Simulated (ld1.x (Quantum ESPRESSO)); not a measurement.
## Pseudopotential generation for Mo: PAW, Wu–Cohen, scalar-relativistic.

Input for ld1.x (Quantum ESPRESSO) 7.5:

```
&input
   title='Mo', zed=42., rel=1, dft='WC', iswitch=3,
   config='[Kr] 4d5 5s0 5p0',
   nld=3, rlderiv=3.40, eminld=-3.0, emaxld=5.0, deld=0.02
 /
 &inputp
   pseudotype=3, lpaw=.true., tm=.true., lloc=-1, rcloc=2.35,
   nlcc=.true.,
   which_augfun='BESSEL', rmatch_augfun=1.55,
   file_pseudopw='Mo.UPF', file_wfcaegen='ae.wfc', file_wfcncgen='nc.wfc', file_beta='beta', file_chi='chi', file_wfcusgen='us.wfc'
 /
6
5S  1  0   0.00   0.00  2.95  3.15  0.0
5S  1  0   0.00   1.05  2.95  3.15  0.0
5P  2  1   0.00   0.00  2.30  3.15  0.0
5P  2  1   0.00   3.55  2.30  3.15  0.0
4D  3  2   5.00   0.00  1.85  2.05  0.0
4D  3  2   0.00  -0.45  1.85  2.05  0.0
 &test
   configts(1)='4d5 5s0 5p0'
 /
```

Command:

```bash
ld1.x < Mo.in > Mo.out
```

Output (shortened: banner, matrices, multipoles, cross overlaps and the repeated all-electron block are left out):

```
Program LD1 v.7.5
     --------------------------- All-electron run ----------------------------

     Mo
     scalar relativistic calculation

     atomic number is 42.00
     dft =WC   lsd =0 sic =0 latt =0  beta=0.20 tr2=1.0E-14
     Exchange-correlation= WC
                           (   1   4  11   4   0   0   0)
     mesh =1229 r(mesh) = 100.71859 a.u. xmin = -7.00 dx = 0.01250
     1 Ry =  13.60569312 eV, c = 137.03599908

     n l     nl                  e(Ry)          e(Ha)          e(eV)
     1 0     1S 1( 2.00)     -1457.1960      -728.5980    -19826.1610
     2 0     2S 1( 2.00)      -206.2196      -103.1098     -2805.7610
     2 1     2P 1( 6.00)      -184.4558       -92.2279     -2509.6495
     3 0     3S 1( 2.00)       -35.4917       -17.7459      -482.8897
     3 1     3P 1( 6.00)       -28.3581       -14.1790      -385.8311
     4 0     4S 1( 2.00)        -5.2245        -2.6122       -71.0829
     4 1     4P 1( 6.00)        -3.3264        -1.6632       -45.2578
     3 2     3D 1(10.00)       -16.7350        -8.3675      -227.6910
     4 2     4D 1( 5.00)        -0.7647        -0.3824       -10.4050
     5 0     5S 1( 0.00)        -0.7180        -0.3590        -9.7691
     5 1     5P 1( 0.00)        -0.4250        -0.2125        -5.7824

     final scf error:  8.2E-15 reached in  29 iterations

     Etot =   -8095.483508 Ry,   -4047.741754 Ha, -110144.664293 eV

     Ekin =    8347.038230 Ry,    4173.519115 Ha,  113567.240637 eV
     Encl =  -19492.040234 Ry,   -9746.020117 Ha, -265202.717765 eV
     Eh   =    3294.909829 Ry,    1647.454915 Ha,   44829.532003 eV
     Exc  =    -245.391333 Ry,    -122.695666 Ha,   -3338.719168 eV

     normalization and overlap integrals

     s(1S/1S) =  1.000000  <r> =   0.0352  <r2> =    0.0017  r(max) =   0.0229
     s(2S/2S) =  1.000000  <r> =   0.1537  <r2> =    0.0279  r(max) =   0.1303
     s(2P/2P) =  1.000000  <r> =   0.1340  <r2> =    0.0219  r(max) =   0.1041
     s(3S/3S) =  1.000000  <r> =   0.4291  <r2> =    0.2110  r(max) =   0.3819
     s(3P/3P) =  1.000000  <r> =   0.4308  <r2> =    0.2160  r(max) =   0.3771
     s(4S/4S) =  1.000000  <r> =   1.1079  <r2> =    1.3928  r(max) =   0.9874
     s(4P/4P) =  1.000000  <r> =   1.2387  <r2> =    1.7624  r(max) =   1.0777
     s(3D/3D) =  1.000000  <r> =   0.4154  <r2> =    0.2076  r(max) =   0.3206
     s(4D/4D) =  1.000000  <r> =   1.8875  <r2> =    4.3670  r(max) =   1.3838
     s(5S/5S) =  1.000000  <r> =   3.2419  <r2> =   11.9376  r(max) =   2.7866
     s(5P/5P) =  1.000000  <r> =   4.1939  <r2> =   20.0774  r(max) =   3.5336

     ------------------------ End of All-electron run ------------------------

     --------------------- Generating PAW atomic setup --------------------

      Generating local potential from pseudized AE potential:
      Matching radius rcloc =   2.3500

      Local pseudo, rcloc= 2.369 Estimated cut-off energy=     4.24 Ry

      Computing core charge for nlcc:

       r > 1.42 : true rho core
       r < 1.42 : rho core = a sin(br)/r    a=   7.01  b=   1.79

      Integrated core pseudo-charge :   8.02
      Wfc-us  5S rcutus= 3.118  Estimated cut-off energy=     4.78 Ry
      Wfc-us  5S rcutus= 3.118  Estimated cut-off energy=     9.11 Ry
      Wfc-us  5P rcutus= 3.118  Estimated cut-off energy=     7.49 Ry
      Wfc-us  5P rcutus= 3.118  Estimated cut-off energy=    16.54 Ry
      Wfc-us  4D rcutus= 2.039  Estimated cut-off energy=    27.62 Ry
      Wfc-us  4D rcutus= 2.039  Estimated cut-off energy=    28.89 Ry

     Required augmentation: BESSEL   radius:    1.550000
     Suggested rho cutoff for augmentation:  40.38 Ry

     Estimated PAW energy = -254.439986 Ryd

     ------------------- End of pseudopotential generation -------------------

     Computing logarithmic derivative in   3.38245
     Computing logarithmic derivative in   3.38245
     Computing the partial wave expansion
     R is outside the sphere for l=    0 j= 0.00
     R is outside the sphere for l=    0 j= 0.00
     R is outside the sphere for l=    1 j= 0.00
     R is outside the sphere for l=    1 j= 0.00
     R is outside the sphere for l=    2 j= 0.00
     R is outside the sphere for l=    2 j= 0.00

     ---------------------- Testing the pseudopotential ----------------------

     Mo
     scalar relativistic calculation

     atomic number is 42.00   valence charge is  6.00
     dft = SLA  PW   WCX  PBC   lsd =0 sic =0 latt =0  beta=0.20 tr2=1.0E-14
     mesh =1229 r(mesh) = 100.71859 xmin = -7.00 dx = 0.01250

     n l     nl             e AE (Ry)        e PS (Ry)    De AE-PS (Ry)
     3 2     4D   1( 5.00)       -0.76475       -0.76475        0.00000
     1 0     5S   1( 0.00)       -0.71801       -0.71801        0.00000
     2 1     5P   1( 0.00)       -0.42500       -0.42500        0.00000

     eps = 9.4E-16  iter =  3

     Etot =   -8095.483508 Ry,   -4047.741754 Ha, -110144.664293 eV
     Etotps =  -254.439991 Ry,    -127.219995 Ha,   -3461.832432 eV

     Ekin =      41.598282 Ry,      20.799141 Ha,     565.973462 eV
     Encl =     -62.758573 Ry,     -31.379286 Ha,    -853.873884 eV
     Ehrt =      12.111628 Ry,       6.055814 Ha,     164.787095 eV
     Ecxc =    -245.391328 Ry,    -122.695664 Ha,   -3338.719106 eV
     (Ecc =      -9.495867 Ry,      -4.747934 Ha,    -129.197854 eV)

     ---------------------- End of pseudopotential test ----------------------
```

Generation and configuration tests took about 3 s on one core of a shared server CPU.

Transferability test of the new file with ld1.x, input:

```
&input
   title='Mo', zed=42., rel=1, dft='WC', iswitch=2,
   config='[Kr] 4d5 5s0 5p0'
 /
 &test
   file_pseudo='Mo.UPF', nconf=8,
   configts(1)='4d5 5s0 5p0',
   configts(2)='4d5 5s1 5p0',
   configts(3)='4d4 5s0 5p0',
   configts(4)='4d3 5s0 5p0',
   configts(5)='4d4 5s2 5p0',
   configts(6)='4d4 5s1 5p0',
   configts(7)='4d2 5s0 5p0',
   configts(8)='4d4 5s1 5p1'
 /
```

```bash
ld1.x < Mo.test.in > Mo.test.out
```

Pseudopotential blocks of its output, shortened (energy terms left out; the distinct warnings before each block abridged to one line each):

```
     ---------------------- Testing the pseudopotential ----------------------

     n l     nl             e AE (Ry)        e PS (Ry)    De AE-PS (Ry)
     3 2     4D   1( 5.00)       -0.76475       -0.76475        0.00000
     1 0     5S   1( 0.00)       -0.71801       -0.71801        0.00000
     2 1     5P   1( 0.00)       -0.42500       -0.42500        0.00000

     eps = 9.4E-16  iter =  3

     Etot =   -8095.483508 Ry,   -4047.741754 Ha, -110144.664293 eV
     Etotps =  -254.439991 Ry,    -127.219995 Ha,   -3461.832432 eV

     ---------------------- End of pseudopotential test ----------------------

          ---------------------- Testing the pseudopotential ----------------------

     n l     nl             e AE (Ry)        e PS (Ry)    De AE-PS (Ry)
     3 2     4D   1( 5.00)       -0.27643       -0.27650        0.00006
     1 0     5S   1( 1.00)       -0.30265       -0.30315        0.00050
     2 1     5P   1( 0.00)       -0.07241       -0.07226       -0.00014

     eps = 3.0E-15  iter = 15

     Etot =   -8095.989886 Ry,   -4047.994943 Ha, -110151.553914 eV
     Etotps =  -254.946637 Ry,    -127.473318 Ha,   -3468.725699 eV
     dEtot_ae =      -0.506378 Ry
     dEtot_ps =      -0.506646 Ry,   Delta E=       0.000268 Ry

     ---------------------- End of pseudopotential test ----------------------

          ---------------------- Testing the pseudopotential ----------------------

     n l     nl             e AE (Ry)        e PS (Ry)    De AE-PS (Ry)
     3 2     4D   1( 4.00)       -1.52967       -1.54554        0.01588  !
     1 0     5S   1( 0.00)       -1.29280       -1.29750        0.00469
     2 1     5P   1( 0.00)       -0.92065       -0.92422        0.00356

     eps = 5.8E-15  iter =  8

     Etot =   -8094.347957 Ry,   -4047.173979 Ha, -110129.214338 eV
     Etotps =  -253.298268 Ry,    -126.649134 Ha,   -3446.298499 eV
     dEtot_ae =       1.135551 Ry
     dEtot_ps =       1.141723 Ry,   Delta E=      -0.006172 Ry

     ---------------------- End of pseudopotential test ----------------------

          ---------------------- Testing the pseudopotential ----------------------

     n l     nl             e AE (Ry)        e PS (Ry)    De AE-PS (Ry)
     3 2     4D   1( 3.00)       -2.41714       -2.47224        0.05510  !
     1 0     5S   1( 0.00)       -1.95078       -1.97991        0.02913  !
     2 1     5P   1( 0.00)       -1.50545       -1.52649        0.02105  !

     eps = 8.8E-15  iter =  8

     Etot =   -8092.383562 Ry,   -4046.191781 Ha, -110102.487375 eV
     Etotps =  -251.300461 Ry,    -125.650231 Ha,   -3419.116957 eV
     dEtot_ae =       3.099946 Ry
     dEtot_ps =       3.139530 Ry,   Delta E=      -0.039583 Ry

     ---------------------- End of pseudopotential test ----------------------

          ---------------------- Testing the pseudopotential ----------------------

     n l     nl             e AE (Ry)        e PS (Ry)    De AE-PS (Ry)
     3 2     4D   1( 4.00)       -0.41565       -0.41004       -0.00562  !
     1 0     5S   1( 2.00)       -0.36204       -0.36842        0.00637  !
     2 1     5P   1( 0.00)       -0.10290       -0.10076       -0.00214

     eps = 4.8E-15  iter = 18

     Etot =   -8095.977851 Ry,   -4047.988926 Ha, -110151.390176 eV
     Etotps =  -254.937964 Ry,    -127.468982 Ha,   -3468.607705 eV
     dEtot_ae =      -0.494343 Ry
     dEtot_ps =      -0.497973 Ry,   Delta E=       0.003630 Ry

     ---------------------- End of pseudopotential test ----------------------

          ---------------------- Testing the pseudopotential ----------------------

     n l     nl             e AE (Ry)        e PS (Ry)    De AE-PS (Ry)
     3 2     4D   1( 4.00)       -0.94016       -0.94607        0.00590  !
     1 0     5S   1( 1.00)       -0.80960       -0.81402        0.00443
     2 1     5P   1( 0.00)       -0.48939       -0.48942        0.00003

     eps = 6.8E-15  iter = 15

     Etot =   -8095.395832 Ry,   -4047.697916 Ha, -110143.471398 eV
     Etotps =  -254.350231 Ry,    -127.175115 Ha,   -3460.611185 eV
     dEtot_ae =       0.087676 Ry
     dEtot_ps =       0.089760 Ry,   Delta E=      -0.002084 Ry

     ---------------------- End of pseudopotential test ----------------------

          Warning: n=1, l=0 expected 0 nodes, found 1
     ---------------------- Testing the pseudopotential ----------------------

     n l     nl             e AE (Ry)        e PS (Ry)    De AE-PS (Ry)
     3 2     4D   1( 2.00)       -3.40189       -3.52071        0.11882  !
     1 0     5S   1( 0.00)       -2.67717       -2.85741        0.18024  !
     2 1     5P   1( 0.00)       -2.16336       -2.22295        0.05959  !

     eps = 2.4E-18  iter =  7

     Etot =   -8089.481552 Ry,   -4044.740776 Ha, -110063.003521 eV
     Etotps =  -248.313343 Ry,    -124.156671 Ha,   -3378.475143 eV
     dEtot_ae =       6.001956 Ry
     dEtot_ps =       6.126648 Ry,   Delta E=      -0.124692 Ry

     ---------------------- End of pseudopotential test ----------------------

          ---------------------- Testing the pseudopotential ----------------------

     n l     nl             e AE (Ry)        e PS (Ry)    De AE-PS (Ry)
     3 2     4D   1( 4.00)       -0.50780       -0.51289        0.00509  !
     1 0     5S   1( 1.00)       -0.42466       -0.42793        0.00327
     2 1     5P   1( 1.00)       -0.15271       -0.15210       -0.00061

     eps = 8.5E-15  iter = 16

     Etot =   -8095.711997 Ry,   -4047.855998 Ha, -110147.773038 eV
     Etotps =  -254.666057 Ry,    -127.333028 Ha,   -3464.908215 eV
     dEtot_ae =      -0.228489 Ry
     dEtot_ps =      -0.226066 Ry,   Delta E=      -0.002423 Ry

     ---------------------- End of pseudopotential test ----------------------
```
